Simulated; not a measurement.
Ionisation ladder of mercury, from Hg66+ to Hg79+. Each ion is in the ground configuration listed by NIST, and IE = E(next ion) - E(this ion), with E = 0 for the bare nucleus. All-electron calculation, scalar-relativistic Kohn-Sham, exchange-only LDA, spin-polarised, spherical densities, point nucleus; open shells are filled with parallel spins first (spin-orbit coupling, left out, can overturn this in heavy ions). Program: a radial shooting solver on a logarithmic mesh with Libxc functionals.

species  configuration  E (hartree)  IE, Delta-SCF (eV)  -e(HOMO) (eV)     HOMO  <r> HOMO (bohr)  IE, NIST (eV)    kind  error (eV)
Hg66+     [Ne] 3s2 3p2  -14343.7238              7651.0         7586.7    3p up            0.165           8010  theory      -359.0
Hg67+     [Ne] 3s2 3p1  -14062.5544              7785.0         7721.8    3p up            0.164           8160  theory      -375.0
Hg68+         [Ne] 3s2  -13776.4616              8490.0         8433.2       3s            0.166           8470  theory       +20.0
Hg69+         [Ne] 3s1  -13464.4614              8637.9         8580.4    3s up            0.165           8620  theory       +17.9
Hg70+             [Ne]  -13147.0232             19120.8        18948.5       2p           0.0621          18550  theory      +570.8
Hg71+     [He] 2s2 2p5  -12444.3461             19482.3        19311.2  2p down           0.0618          18910  theory      +572.3
Hg72+     [He] 2s2 2p4  -11728.3855             19836.5        19669.7  2p down           0.0614          19310  theory      +526.5
Hg73+     [He] 2s2 2p3  -10999.4058               20318          20139    2p up           0.0610          19680  theory      +638.3
Hg74+     [He] 2s2 2p2  -10252.7223               20690          20512    2p up           0.0607          22120  theory     -1430.1
Hg75+     [He] 2s2 2p1   -9492.3835               21054          20880    2p up           0.0603          22580  theory     -1525.9
Hg76+         [He] 2s2   -8718.6600               23216          23080       2s           0.0672          23170  theory       +46.1
Hg77+         [He] 2s1   -7865.4842               23588          23448    2s up           0.0670        23544.1  theory       +43.8
Hg78+             [He]   -6998.6465               94434          93877       1s           0.0165        94124.7  theory      +309.1
Hg79+              1s1   -3528.2684               96009          95447    1s up           0.0164        95898.2  theory      +110.9

Reference values: NIST Atomic Spectra Database (exp. = measured, semi-emp. = semi-empirical, theory = theoretical value adopted there). The ionisation energy per charge of the ion left behind rises most, in proportion, at Hg78+ ([He]), from 302.41 to 1195.4 eV. Open shells are spherical and high-spin; term and fine-structure splittings are not resolved. Spin-orbit splitting is averaged out at the scalar-relativistic level. Nuclear size, the Breit interaction and QED, all absent here, shift the 1s and 2s values of heavy ions.

Timing: 14 timed runs behind this took 0.02 to 0.11 s of wall time each (median 0.08 s), on one thread (processor not recorded).
